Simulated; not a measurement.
The gradient vanishes at this geometry of PH5 (point group C4v).

```xyz
6

P      0.0000     0.0000    -0.0728
H      0.0000     0.0000     1.3405
H      1.4531     0.0000    -0.3169
H      0.0000     1.4531    -0.3169
H     -1.4531     0.0000    -0.3169
H      0.0000    -1.4531    -0.3169
```
Charge 0, spin multiplicity 1.

Problem. A frequency calculation with PBE/def2-TZVP, restricted as run follows. What does it show?

Solution. First-order saddle, 201i cm⁻¹. Modes (cm⁻¹): 201i, 948, 948, 996, 1303, 1303 (the lowest ones). The lowest imaginary mode moves mainly H4, H3, H6, H5. Stepping along it and relaxing lowers the energy by 1.04 kcal/mol: the bonds are kept, as the stereoisomer [H][P@TB15]([H])([H])([H])[H], in a shape that is trigonal bipyramidal (that point against this one: sorted bond angles differing by up to 41°), and the point group is then D3h (minimum).
